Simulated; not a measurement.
Rn30+, configuration [Kr] 4d10 4f9 5f1 (not the ground configuration). Calculated with a radial shooting solver on a logarithmic mesh with Libxc functionals: Dirac Kohn-Sham, PBE, spin-unpolarised, spherical densities, finite nucleus; open shells fill j = l - 1/2 first; Fermi nuclear charge, rms radius 5.6915 fm.

Unscreened Slater integrals over Kohn-Sham orbitals (hartree). Large and small components are both included. Empty in this configuration: 5s1/2.

\begin{tabular}{lr}
integral & value \\ \hline
F0(5f5/2,5f5/2) & 1.1451 \\
F2(5f5/2,5f5/2) & 0.58913 \\
F4(5f5/2,5f5/2) & 0.40445 \\
F0(5f5/2,4f7/2) & 1.4421 \\
F2(5f5/2,4f7/2) & 0.45971 \\
F4(5f5/2,4f7/2) & 0.23642 \\
G2(5f5/2,4f7/2) & 0.18117 \\
G4(5f5/2,4f7/2) & 0.14658 \\
G6(5f5/2,4f7/2) & 0.11654 \\
F0(5f5/2,4f5/2) & 1.4455 \\
F2(5f5/2,4f5/2) & 0.45753 \\
F4(5f5/2,4f5/2) & 0.23509 \\
G0(5f5/2,4f5/2) & 0.13679 \\
G2(5f5/2,4f5/2) & 0.18362 \\
G4(5f5/2,4f5/2) & 0.14781 \\
F0(5f5/2,4d5/2) & 1.4234 \\
F2(5f5/2,4d5/2) & 0.44595 \\
F4(5f5/2,4d5/2) & 0.21844 \\
G1(5f5/2,4d5/2) & 0.090361 \\
G3(5f5/2,4d5/2) & 0.10341 \\
G5(5f5/2,4d5/2) & 0.090184 \\
F0(5f5/2,5s1/2) & 1.2343 \\
G3(5f5/2,5s1/2) & 0.46039 \\
F0(4f7/2,4f7/2) & 2.4710 \\
F2(4f7/2,4f7/2) & 1.2973 \\
F4(4f7/2,4f7/2) & 0.84346 \\
F6(4f7/2,4f7/2) & 0.61607 \\
F0(4f7/2,4f5/2) & 2.4846 \\
F2(4f7/2,4f5/2) & 1.3025 \\
F4(4f7/2,4f5/2) & 0.84642 \\
G2(4f7/2,4f5/2) & 1.2919 \\
G4(4f7/2,4f5/2) & 0.83986 \\
G6(4f7/2,4f5/2) & 0.61340 \\
F0(4f7/2,4d5/2) & 2.3926 \\
F2(4f7/2,4d5/2) & 1.1959 \\
F4(4f7/2,4d5/2) & 0.77714 \\
G1(4f7/2,4d5/2) & 1.2774 \\
G3(4f7/2,4d5/2) & 0.86322 \\
G5(4f7/2,4d5/2) & 0.62877 \\
F0(4f7/2,5s1/2) & 1.6311 \\
G3(4f7/2,5s1/2) & 0.18635 \\
F0(4f5/2,4f5/2) & 2.4985 \\
F2(4f5/2,4f5/2) & 1.3081 \\
F4(4f5/2,4f5/2) & 0.84969 \\
F0(4f5/2,4d5/2) & 2.4046 \\
F2(4f5/2,4d5/2) & 1.1967 \\
F4(4f5/2,4d5/2) & 0.77601 \\
G1(4f5/2,4d5/2) & 1.2674 \\
G3(4f5/2,4d5/2) & 0.85687 \\
G5(4f5/2,4d5/2) & 0.62423 \\
F0(4f5/2,5s1/2) & 1.6348 \\
G3(4f5/2,5s1/2) & 0.18329 \\
F0(4d5/2,4d5/2) & 2.3559 \\
F2(4d5/2,4d5/2) & 1.2029 \\
F4(4d5/2,4d5/2) & 0.81478 \\
F0(4d5/2,5s1/2) & 1.6198 \\
G2(4d5/2,5s1/2) & 0.19367 \\
F0(5s1/2,5s1/2) & 1.3625 \\
\end{tabular}

Timing: the calculation behind this took 0.15 s of wall time on one thread (processor not recorded).
